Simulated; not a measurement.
Values are calculated unless marked as measured or tabulated.
Coulomb parameter of the 6d shell of neutral bohrium in the model configuration [Rn] 5f14 6d6 7s1, as a second difference U = [E(n + 0.25) + E(n - 0.25) - 2 E(n)] / (0.25)^2 with all orbitals relaxed. "Bare": the charge of the atom changes with n. "Screened": the 7s shell takes up the change at fixed total charge, which measures U(6d,6d) + U(7s,7s) - 2 U(6d,7s). Code: a radial shooting solver on a logarithmic mesh with Libxc functionals. Model: scalar-relativistic Kohn-Sham, r2SCAN, spin-unpolarised, spherical densities, finite nucleus; meta-GGA in the generalised Kohn-Sham scheme; Fermi nuclear charge, rms radius 5.97 fm (estimated from 0.836 A^(1/3) + 0.57 fm). Estimate both.

Answer. U(bare) = 7.353 eV, U(screened by 7s) = 0.121 eV, against the Slater integral F0(6d,6d) = 11.004 eV with frozen orbitals. The step up makes a negative ion, whose loosely bound charge lowers the bare value.

Run times: 5 timed runs behind this needed 0.16 to 0.17 s of wall time each (median 0.16 s), on one thread (processor not recorded).
